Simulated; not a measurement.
The numbers below are computed, except where a source is named.
Md27+, 74 electrons, occupied as [Xe] 4f14 5d6. Level of theory: Dirac Kohn-Sham, LDA (Slater exchange, Perdew-Wang correlation), spin-unpolarised, spherical densities, point nucleus; open shells are shared between the two j in proportion to 2j + 1 (a radial shooting solver on a logarithmic mesh with Libxc functionals).

Unscreened Slater integrals over Kohn-Sham orbitals (eV). Large and small components are both included.

| integral | value |
|---|---|
| F0(5d5/2,5d5/2) | 37.251 |
| F2(5d5/2,5d5/2) | 19.742 |
| F4(5d5/2,5d5/2) | 13.666 |
| F0(5d5/2,5d3/2) | 37.737 |
| F2(5d5/2,5d3/2) | 19.962 |
| G2(5d5/2,5d3/2) | 19.864 |
| G4(5d5/2,5d3/2) | 13.755 |
| F0(5d5/2,5p3/2) | 38.484 |
| F2(5d5/2,5p3/2) | 20.396 |
| G1(5d5/2,5p3/2) | 25.829 |
| G3(5d5/2,5p3/2) | 16.493 |
| F0(5d5/2,5p1/2) | 40.241 |
| G3(5d5/2,5p1/2) | 15.101 |
| F0(5d3/2,5d3/2) | 38.253 |
| F2(5d3/2,5d3/2) | 20.243 |
| F0(5d3/2,5p3/2) | 39.040 |
| F2(5d3/2,5p3/2) | 20.754 |
| G1(5d3/2,5p3/2) | 26.339 |
| G3(5d3/2,5p3/2) | 16.853 |
| F0(5d3/2,5p1/2) | 40.922 |
| G1(5d3/2,5p1/2) | 25.232 |
| F0(5p3/2,5p3/2) | 39.909 |
| F2(5p3/2,5p3/2) | 21.444 |
| F0(5p3/2,5p1/2) | 41.955 |
| G2(5p3/2,5p1/2) | 20.600 |
| F0(5p1/2,5p1/2) | 44.586 |

Cost: the run behind this took 0.19 s on one thread (processor not recorded).
